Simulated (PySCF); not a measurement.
C₄H₈BF.
SMILES: `CB(C)/C=C\F`

Torsions of this conformer, `[CH3:1][B:2]([CH3:3])/[CH:4]=[CH:5]\[F:6]`: C1–B2–C4–C5 -11°.

The closed-shell ground state was solved at several levels (PySCF, density fitting, gas phase, non-relativistic). Geometry: GFN2-xTB; no solvent, vibrations or thermal averaging.

```tsv
level	basis functions	HOMO (eV)	LUMO (eV)	gap (eV)	dipole (D)
B3LYP/def2-SVPD	187	-7.71	-1.61	6.10	1.30
PBE0/pcSseg-1	142	-7.87	-1.33	6.54	1.37
```

Problem. Estimate the row for PBE0/def2-SVPD, a basis of 187 functions; the other rows only guide the guess.

Solution. HOMO -7.93 eV, LUMO -1.40 eV, gap 6.53 eV, dipole 1.29 D.

Problem. How far do the dipole and the HOMO energy spread over the levels?

Solution. The dipole runs from 1.29 to 1.37 D (mean 1.32 D) and the HOMO from -7.93 to -7.71 eV.

***

Compound: phenanthrene, C14H10.
SMILES: `C1=CC=C2C(=C1)C=CC1=CC=CC=C12`

The closed-shell ground state was solved at several levels (PySCF, density fitting, gas phase, non-relativistic). Geometry: PBE0-D3(BJ)/def2-SVP; no solvent, vibrations or thermal averaging.

```csv
level,basis functions,total energy (Eh),HOMO (eV),LUMO (eV),gap (eV),dipole (D)
PBE0/pcSseg-1,288,-538.8254,-6.32,-1.27,5.05,0.04
CAM-B3LYP/def2-SVPD,360,-538.8575,-7.36,-0.25,7.11,0.01
B3LYP/pcSseg-1,288,-539.4810,-6.10,-1.39,4.71,0.04
```

What might B3LYP/pcJ-1 (478 basis functions) give for the same quantities?

Total energy -539.5549 Eh, HOMO -6.09 eV, LUMO -1.38 eV, gap 4.71 eV, dipole 0.04 D.

How far do the dipole and the HOMO energy spread over the levels?

The dipole runs from 0.01 to 0.04 D (mean 0.03 D) and the HOMO from -7.36 to -6.09 eV.

Time and hardware: 7 timed runs behind this (inputs of 14 to 24 atoms) took 25 to 94 s of wall time each (median 35 s), on 1 to 2 threads of Intel Xeon 6975P-C or Intel Xeon Platinum 8259CL. For example: TDDFT PBE0/def2-SVPD (14 atoms), 29 s on one thread; B3LYP/pcJ-1 indirect spin-spin coupling (24 atoms), 94 s on 2 threads. The times give a sense of scale, and aren't a controlled comparison. The hosts were shared, so the times are rough.
